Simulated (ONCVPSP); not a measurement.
## Logarithmic derivatives: mendelevium (Md), ONCV

mendelevium, optimised norm-conserving Vanderbilt (ONCV), made with ONCVPSP 4.0.1 (PW91, fully relativistic). Core [Xe] 4f14 5d10, reference 5f13 6s2 6p6 7s1 (charge +1). Waves: 6s+7s: rc 2.20 bohr, ncon 4, nbas 7, qcut 6.8 1/bohr, 3 projectors, debl 3.5 Ha; 6p: rc 2.30 bohr, ncon 4, nbas 7, qcut 5.9 1/bohr, 1 projector; d scattering state at 0.14 Ha: rc 1.95 bohr, ncon 3, nbas 7, qcut 4.9 1/bohr, 3 projectors, debl 3.1 Ha; 5f: rc 0.85 bohr, ncon 3, nbas 6, qcut 13 1/bohr, local. Local part: the f channel. Core correction: Teter function, fcfact 2.5, rcfact 1.8.

Open shells are filled in proportion to 2j + 1.

In the d channel the program set the typed energies aside and used 0.050, 3.150, 6.250 Ha (j = l + 1/2; the other j can differ).

The phase is arctan(r·R′/R) of the radial function R(r), unwrapped; energies in Ha, scanned from -4 to 5 Ha. A pole is an energy at which the radial function vanishes at the test radius. The pseudo phase is shifted by a multiple of π to meet the all-electron one at the reference energy, and phase errors are pseudo minus all-electron; the curves can meet again beyond the range given. Levels narrower than the energy grid can be missing from the lists of poles.

```json
{"channel": "s", "radius (bohr)": "2.23", "reference energy (Ha)": "-0.36", "poles, all-electron": "-2.39, 3.03", "poles, pseudo": "-2.39, 3.03", "unbroken range about the reference energy with phases within 0.05 rad": "the whole range", "phase error 1 Ha above the reference energy (rad)": "+0.000"}
{"channel": "p3/2", "radius (bohr)": "2.34", "reference energy (Ha)": "-1.06", "poles, all-electron": "-0.65, 4.36", "poles, pseudo": "-0.66, 3.02", "unbroken range about the reference energy with phases within 0.05 rad": "below 0.4", "phase error 1 Ha above the reference energy (rad)": "-0.014"}
{"channel": "p1/2", "radius (bohr)": "2.34", "reference energy (Ha)": "-1.63", "poles, all-electron": "-1.46, 3.28", "poles, pseudo": "-1.46, 2.68", "unbroken range about the reference energy with phases within 0.05 rad": "below -0.1", "phase error 1 Ha above the reference energy (rad)": "-0.011"}
{"channel": "d5/2", "radius (bohr)": "1.98", "reference energy (Ha)": "0.05", "poles, all-electron": "2.06", "poles, pseudo": "2.06", "unbroken range about the reference energy with phases within 0.05 rad": "the whole range", "phase error 1 Ha above the reference energy (rad)": "-0.000"}
{"channel": "d3/2", "radius (bohr)": "1.98", "reference energy (Ha)": "0.05", "poles, all-electron": "1.82", "poles, pseudo": "1.82", "unbroken range about the reference energy with phases within 0.05 rad": "the whole range", "phase error 1 Ha above the reference energy (rad)": "-0.000"}
{"channel": "f7/2", "radius (bohr)": "0.86", "reference energy (Ha)": "-0.41", "poles, all-electron": "none", "poles, pseudo": "none", "unbroken range about the reference energy with phases within 0.05 rad": "the whole range", "phase error 1 Ha above the reference energy (rad)": "-0.015"}
{"channel": "f5/2", "radius (bohr)": "0.86", "reference energy (Ha)": "-0.49", "poles, all-electron": "none", "poles, pseudo": "none", "unbroken range about the reference energy with phases within 0.05 rad": "the whole range", "phase error 1 Ha above the reference energy (rad)": "+0.021"}
```

Note: ghosts flagged at negative energy: s at -397.9 eV, p3/2 at -247.3 eV, p1/2 at -172.7 eV; GHOST(+) flagged for d5/2 at 153.1 eV, d3/2 at 175.0 eV. A true bound ghost makes a file unfit for plane-wave use. The potential misses its own reference levels by up to 1.3 eV, so it is not fit for use.

Phases in the p3/2 channel:

```
E (Ha)  all-electron  pseudo
 -3.98         1.361   1.361
 -3.74         1.349   1.349
 -3.50         1.336   1.335
 -3.26         1.320   1.319
 -3.02         1.299   1.299
 -2.78         1.273   1.272
 -2.54         1.238   1.237
 -2.30         1.188   1.186
 -2.06         1.106   1.103
 -1.82         0.949   0.944
 -1.58         0.546   0.536
 -1.34        -0.511  -0.517
 -1.10        -1.216  -1.216
 -0.86        -1.462  -1.462
 -0.62        -1.583  -1.586
 -0.38        -1.665  -1.671
 -0.14        -1.734  -1.746
  0.10        -1.805  -1.827
  0.34        -1.890  -1.935
  0.58        -2.010  -2.111
  0.82        -2.210  -2.473
  1.06        -2.592  -3.228
  1.30        -3.261  -3.942
  1.54        -3.863  -4.270
  1.78        -4.180  -4.429
  2.02        -4.346  -4.523
  2.26        -4.444  -4.586
  2.50        -4.509  -4.633
  2.74        -4.556  -4.672
  2.98        -4.592  -4.707
  3.22        -4.621  -4.741
  3.46        -4.645  -4.778
  3.70        -4.665  -4.821
  3.94        -4.684  -4.880
  4.18        -4.701  -4.973
  4.42        -4.717  -5.161
  4.66        -4.732  -5.715
  4.90        -4.748  -6.889
```

Cost: the ONCVPSP run behind this took 10 s of wall time on one thread (processor not recorded).
